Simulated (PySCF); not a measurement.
Unrelated species, one level of theory. Computed, not measured: PySCF 2.14.0, density-fitted response routines, TDDFT CAM-B3LYP/def2-SVPD, vertical, gas phase, core orbitals frozen in the response. Geometries: GFN2-xTB; one conformer of each isolated species. Triplets are in the Tamm–Dancoff approximation. 'Strongest' means the level of largest summed f among the lowest 8 singlets; it needn't be the same kind of state in each.

**Question.** Rank by computed lowest triplet energy, highest first.
A. `C#C[Si@@H]1[C@@H](F)[C@@H]1C=C`
B. `C[SiH2]C#CC#CC=O`
C. `F[SiH2][C@@H]1C[C@@H](O[SiH3])O1`
D. `O=C(O)C1=C[SiH2]C1=O`

**Answer.** C (6.11 eV), A (3.93 eV), B (3.08 eV), D (2.68 eV).

```csv
SMILES,T1 (eV),strongest (eV),LUMO (eV),HOMO (eV),gap (eV),S1 mainly
F[SiH2][C@@H]1C[C@@H](O[SiH3])O1,6.11,7.96,0.65,-9.27,9.92,H→L (80%)
C#C[Si@@H]1[C@@H](F)[C@@H]1C=C,3.93,5.41,0.16,-7.87,8.03,H→L+1 (46%)
C[SiH2]C#CC#CC=O,3.08,6.32,-1.71,-9.09,7.38,H→L (92%)
O=C(O)C1=C[SiH2]C1=O,2.68,6.05,-1.40,-8.38,6.98,H→L (80%)
```

H and L stand for HOMO and LUMO.

- `F[SiH2][C@@H]1C[C@@H](O[SiH3])O1`: Löwdin shares by element: HOMO oxygen 50%, carbon 14% or more, silicon 7% or more (atoms not listed hold the other 29%); LUMO silicon 31% or more, hydrogen 21% or more, fluorine 10% (atoms not listed hold the other 37%).
- `C#C[Si@@H]1[C@@H](F)[C@@H]1C=C`: Löwdin shares by element: HOMO carbon 52% or more, silicon 18% (atoms not listed hold the other 31%); LUMO carbon 45% or more, silicon 26% (atoms not listed hold the other 29%).
- `C[SiH2]C#CC#CC=O`: Löwdin shares by element: HOMO carbon 86% or more; LUMO carbon 49% or more, oxygen 20% (atoms not listed hold the other 31%).
- `O=C(O)C1=C[SiH2]C1=O`: Löwdin shares by element: HOMO oxygen 45% or more, carbon 28% or more, silicon 14%; LUMO carbon 63% or more, oxygen 8% or more (atoms not listed hold the other 29%).

Without π bonds the low states are Rydberg-like; a valence basis with one diffuse set may place them up to an eV too high.

Run times: 4 timed runs behind this (TDDFT CAM-B3LYP/def2-SVPD; inputs of 12 to 17 atoms) took 61 s to 1.8 min of wall time each, on one thread of Arm Neoverse N1 or Arm Neoverse V1. The hosts were shared with other jobs.
